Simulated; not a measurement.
Reactions of `[SiH3][SiH2]SCS`.

Gas-phase electronic energies from the program, PBE0-D4/def2-TZVP geometries. CCSD(T)/CBS is the MP2 limit (def2-TZVPP, def2-QZVPP) plus CCSD(T) − MP2 in def2-TZVPP, frozen cores. This one scheme is used for every species, atoms too. Functionals use def2-TZVPP. Open shells (•) are unrestricted, without spin–orbit coupling. Spin–orbit coupling would lower the free atoms: a little for C, S, Si. Elements past krypton have def2 core potentials. Bonds to Sn are less sure, by a few kJ/mol each and by 10 to 20 or more in all where they break to atoms, as the def2 sets lack core-valence functions. Each species was taken in one conformer, which may not be the lowest.

| reaction | PBE0-D4 (kJ/mol) | CCSD(T)/CBS(def2) (kJ/mol) |
| --- | --- | --- |
| `[SiH3][SiH2]SCS` + `NC([SiH3])S` → `NC([SiH3])S[SiH3]` + `[SiH3]SCS` | -47 | -53 |
| `[SiH3][SiH2]SCS` + `B[SiH2]Cl` → `B[SiH]([SiH3])Cl` + `[SiH3]SCS` | -2 | -2 |
| `[SiH3][SiH2]SCS` + `CC[SiH](O)F` → `O[SiH](F)[SiH2][SiH3]` + `CCSCS` | 103 | 108 |
| `[SiH3][SiH2]SCS` → C• + 8 H• + 2 S• + 2 Si• | 4037 | 4052 |
| `[SiH3][SiH2]SCS` + `C[O][Al]([OH])[OH]` → `C[O][Al]([OH])[O][SiH3]` + `[SiH3]SCS` | -84 | -102 |
| `[SiH3][SiH2]SCS` + `[BH2][SnH2][CH3]` → `[BH2][SnH2][SiH2][SiH3]` + `CSCS` | 33 | 41 |
| `[SiH3][SiH2]SCS` + `BN` → `BNCS` + `[SiH3][SiH2]S` | 20 | 19 |
| `[SiH3][SiH2]SCS` + `C=CCl` → `[SiH3]SCS` + `[SiH3]/C=C/Cl` | 10 | 0 |
| `[SiH3][SiH2]SCS` → `[SiH3]SCS` + `[SiH2]` | 263 | 241 |
| `[SiH3][SiH2]SCS` + H₂O → `OCS` + `[SiH3][SiH2]S` | 45 | 49 |

Largest T1 diagnostic: 0.014, for `[SiH2]`.

Wall times of runs on species here (3 to 14 atoms): PBE0-D4/def2-TZVPP single point (22 runs), 0.2 to 5.5 s each on 2 to 4 threads, plus one NVIDIA H100 GPU for 2 of the runs; PBE0-D4/def2-TZVP vibrational analysis (19 runs), 0.8 s to 3.7 min each on 2 to 4 threads, plus one NVIDIA H100 GPU for one of the runs. They ran on various AMD EPYC, Arm Neoverse and Intel Xeon processors (where recorded). Some hosts and some GPUs were shared, so the times are rough. The program was a development build.
